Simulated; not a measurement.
Values are calculated unless marked as measured or tabulated.
All-electron atom: Md XLVIII in [Kr] 4d10 4f8. Code: a radial shooting solver on a logarithmic mesh with Libxc functionals. Model: scalar-relativistic Kohn-Sham, exchange-only LDA, spin-polarised, spherical densities, point nucleus; open shells are filled with parallel spins first (spin-orbit coupling, left out, can overturn this in heavy ions).

Unscreened Slater integrals over Kohn-Sham orbitals (eV). They are taken over the spin-up orbitals.

integral    value
F0(4f,4f)  90.755
F2(4f,4f)  48.499
F4(4f,4f)  31.762
F6(4f,4f)  23.276
F0(4f,4d)  86.300
F2(4f,4d)  42.950
F4(4f,4d)  27.872
G1(4f,4d)  43.831
G3(4f,4d)  30.314
G5(4f,4d)  22.295
F0(4f,4p)  86.801
F2(4f,4p)  43.806
G2(4f,4p)  34.782
G4(4f,4p)  25.527
F0(4d,4d)  83.903
F2(4d,4d)  42.708
F4(4d,4d)  29.031
F0(4d,4p)  84.256
F2(4d,4p)  43.104
G1(4d,4p)  53.894
G3(4d,4p)  34.397
F0(4p,4p)  84.839
F2(4p,4p)  44.077

Derived for the open shells (J is the average intra-shell exchange parameter used in DFT+U). 4f: F4/F2 = 0.655, F6/F2 = 0.480, J = (286 F2 + 195 F4 + 250 F6)/6435 = 4.022 eV.

Timing: the run behind this took 0.22 s on one thread (processor not recorded).
